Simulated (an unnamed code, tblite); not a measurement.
Isomers of K2Sn2Cl6 (singlet), found by a short tight-binding search and relaxed with r2SCAN-D4/def2-SVP in the unnamed code.

In the def2 sets Sn takes a core potential; there is no spin–orbit coupling. The xTB rows come from tblite.

Other spin states weren't relaxed.

A:

```xyz
10

K    -1.0975   -1.3447   -1.7208
K     0.6017    0.8109    1.2954
Sn    3.9478    0.0609   -0.2588
Sn   -3.6442    0.3533    0.5439
Cl    1.7740   -1.1587   -0.9476
Cl   -4.1146   -1.0965   -1.4315
Cl   -1.7745    1.5786   -0.6737
Cl    3.3669   -0.2408    2.1518
Cl    2.7761    2.2605   -0.3561
Cl   -1.8356   -1.2237    1.3973
```

B:

```xyz
10

K     1.105   -1.975   -2.017
K    -1.325    0.385    3.211
Sn    2.211    0.799    0.500
Sn   -1.665    0.788   -0.667
Cl   -3.354    0.030    1.100
Cl    1.312    1.144   -1.844
Cl    3.507   -1.263   -0.350
Cl   -0.154    2.363    1.363
Cl    0.180   -0.930    0.819
Cl   -1.817   -1.341   -2.114
```

Estimate which lies lowest at each level, and how far above it the others are (eV).


```
              level     A     B
           GFN1-xTB  0.00  0.16
           GFN2-xTB  0.00  0.69
   PBE-D4/def2-TZVP  0.00  0.59
r2SCAN-D4/def2-TZVP  0.00  0.74
  PBE0-D4/def2-TZVP  0.00  0.70
```
Point groups (tolerance 0.1 Å): A not assigned, B not assigned. Lower isomers may exist.

The unnamed code was a development build.
